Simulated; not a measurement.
Reaction (ligand exchange at a B–O bond): `B[O][AlH][BH2]` + `O[CH2][GeH3]` → `BO[CH2][GeH3]` + `[BH2][AlH][OH]`

Program: an electronic-structure code. Geometries: PBE0-D4/def2-TZVP. ΔE: electronic, gas phase. CBS: MP2 limit from def2 TZ/QZ plus the TZ coupled-cluster correction, frozen cores. DFT in def2-TZVPP. For Ge outer-core shells are correlated without core-valence functions, which leaves a few kJ/mol of doubt a bond. Scalar relativity is left out up to krypton. Each species was taken in one conformer, which may not be the lowest.

`B[O][AlH][BH2]`:

```xyz
9

B    -2.143   -0.648   -0.087
O    -0.832   -0.528   -0.286
Al    0.835   -0.363   -0.529
B     1.835    1.128    0.599
H    -2.551   -1.398    0.763
H    -2.909   -0.001   -0.757
H     1.479   -1.354   -1.587
H     2.313    0.911    1.678
H     1.973    2.252    0.206
```

`O[CH2][GeH3]`:

Cartesian coordinates in Å:
```
O 0.151 1.521 0.693
C 0.638 0.226 0.397
Ge -0.739 -0.718 -0.646
H 0.816 1.991 1.203
H 0.845 -0.354 1.306
H 1.562 0.259 -0.195
H -2.032 -0.836 0.175
H -0.219 -2.129 -0.981
H -1.022 0.041 -1.951
```

`BO[CH2][GeH3]`:

```xyz
11

B     1.505    1.078   -1.017
O     0.440    0.267   -1.090
C    -0.652    0.364   -0.188
Ge   -0.754   -1.255    0.935
H     1.552    1.938   -0.177
H     2.375    0.897   -1.817
H    -0.554    1.253    0.444
H    -1.569    0.458   -0.774
H    -0.918   -2.495    0.045
H    -1.962   -1.131    1.880
H     0.538   -1.375    1.758
```

`[BH2][AlH][OH]`:

```xyz
7

B     0.747    1.247   -0.487
Al   -0.181   -0.627   -0.128
O    -1.014   -0.789    1.349
H     1.878    1.482   -0.165
H     0.190    2.149   -1.048
H    -0.153   -1.871   -1.126
H    -1.466   -1.591    1.606
```

Q: Is it downhill or uphill in electronic energy at CCSD(T)/CBS, and by how much? (An estimate is asked.)

A: the program gave: Downhill: ΔE = -10.0 kJ/mol.

Q: What do these levels give: PBE-D4, PBE0-D4, ωB97M-V, PBE, SCS-MP2/def2-QZVPP, MP2/CBS(def2)? (An estimate is asked.)

A: the program gave: PBE-D4 -11.8, PBE0-D4 -8.1, ωB97M-V -8.7, PBE -10.6, SCS-MP2/def2-QZVPP -8.8, MP2/CBS(def2) -11.0 kJ/mol.

Largest T1 diagnostic among the species: 0.014.

In def2-TZVPP, CCSD(T) changes the Hartree–Fock value by −14.7 kJ/mol (the triples alone add −2.5 kJ/mol) and MP2 changes it by −15.7 kJ/mol. From PBE to PBE0 (25 % exact exchange), in def2-TZVPP and without D4, ΔE moves by +3.6 kJ/mol.

Wall times of runs on species here (7 to 11 atoms): PBE-D4/def2-TZVPP single point (4 runs), 1.3 to 2.5 s each on 2 to 4 threads; PBE0-D4/def2-TZVPP single point (4 runs), 1.2 to 3.4 s each on 2 to 4 threads; wB97M-V/def2-TZVPP single point (4 runs), 4.6 to 13 s each on 2 to 4 threads; MP2/def2-QZVPP single point (4 runs), 9 to 35 s each on 2 to 4 threads; CCSD(T)/def2-TZVPP single point (4 runs), 18 s to 2.9 min each on 2 to 4 threads; PBE0-D4/def2-TZVP vibrational analysis (3 runs), 46 to 81 s each on 2 threads. They ran on various AMD EPYC and Arm Neoverse processors. The hosts were shared, and the program was a development build.
